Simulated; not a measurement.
Results of a calculation; reference values are marked as such.
Problem. Sg II, configuration [Rn] 5f14 6d3 7s2. Level of theory: scalar-relativistic Kohn-Sham, PBE, spin-polarised, spherical densities, point nucleus; open shells are filled with parallel spins first (spin-orbit coupling, left out, can overturn this in heavy ions) (a radial shooting solver on a logarithmic mesh with Libxc functionals). Some entries of the table are withheld. Estimate them.

orbital  occ.  eigenvalue (eV)  r(max) (bohr)
1s down     1        -166544.0       0.006025
1s up       1        -166544.0       0.006025
2s up       1        -33020.80        0.03796
2s down     1        -33020.73        0.03796
2p up       3        -25606.98        0.03433
2p down     3        -25606.92        0.03433
3s up       1        -8707.986         0.1090
3s down     1        -8707.969         0.1090
3p up       3        -6715.629         0.1161
3p down     3        -6715.612         0.1161
3d up       5        -5387.690        0.09578
3d down     5        -5387.651        0.09578
4s up       1        -2408.954         0.2417
4s down     1        -2408.905         0.2417
4p up       3        -1764.045         0.2667
4p down     3        -1764.002         0.2667
4d up       5        -1257.962         0.2692
4d down     5        -1257.909         0.2692
4f up       7        -766.5833         0.2283
4f down     7        -766.5344         0.2283
5s up       1        -591.1948         0.4863
5s down     1        -591.0737         0.4863
5p up       3        -380.9872         0.5517
5p down     3        -380.8871         0.5517
5d up       5        -202.2700         0.6104
5d down     5        -202.1744         0.6105
6s up       1        -100.6066         0.9957
6s down     1         -99.9688         0.9939
6p up       3              (1)          1.220
6p down     3              (2)          1.213
5f up       7         -38.8638         0.7035
5f down     7         -38.5405         0.7031
7s up       1         -14.8662            (3)
7s down     1         -13.3344            (4)
6d up       3         -12.5248          1.708
6d down     0         -10.7452          1.697

Solution. 
(1) 6p up eigenvalue (eV): -49.8285
(2) 6p down eigenvalue (eV): -48.5217
(3) 7s up r(max) (bohr): 2.422
(4) 7s down r(max) (bohr): 2.455

Run time: the run behind this took 0.57 s of wall time on one thread (processor not recorded).
